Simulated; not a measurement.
Isolated molecules relaxed with PBE0-D4/def2-TZVP; ΔE leaves out vibrations. CBS: MP2 limit from def2 TZ/QZ plus the TZ coupled-cluster correction, frozen cores. Functionals use def2-TZVPP. One conformer a species, not always the lowest.

Reaction (ligand exchange at the Al–C bond): `C=[C]([AlH2])[SiH2]O` + `[CH2]1[NH][AlH]1` → `[AlH2][N]1[CH2][AlH]1` + `C=C[SiH2]O`

| level | ΔE (kcal/mol) | difference from CCSD(T)/CBS |
| --- | --- | --- |
| LDA (SPW92) | -20.6 | 1.4 |
| revPBE-D4 | -20.5 | 1.5 |
| BLYP-D4 | -22.2 | -0.2 |
| CAM-B3LYP-D4 | -22.5 | -0.5 |
| ωB97M-V | -21.5 | 0.5 |
| r2SCAN0 | -22.2 | -0.2 |
| CCSD(T)/def2-SVP | -22.6 | -0.6 |
| HF/def2-TZVPP | -23.4 | -1.4 |
| HF/def2-QZVPP | -23.6 | -1.6 |
| CCSD/CBS(def2) | -22.1 | -0.1 |
| CCSD(T)/CBS | -22.0 | 0 |

Largest T1 diagnostic among the species: 0.015.

Leaving LDA and LC-ωPBE aside and taking each functional with its dispersion term where it has one, the values, not all of them listed here, spread over 2.4 kcal/mol, from B2PLYP to revPBE-D4.

CCSD(T)/CBS has its own doubt, a few kJ/mol and more with outer-core shells, so smaller differences from it don't rank the levels.

Wall-clock times of runs on species here (7 to 12 atoms): revPBE-D4/def2-TZVPP single point (4 runs), 1.1 to 4.1 s each; PBE0-D4/def2-TZVP vibrational analysis (4 runs), 42 s to 4 min each. They ran on 2 to 4 threads of Arm Neoverse V2 (where recorded). Some hosts were shared, and the program was a development build.
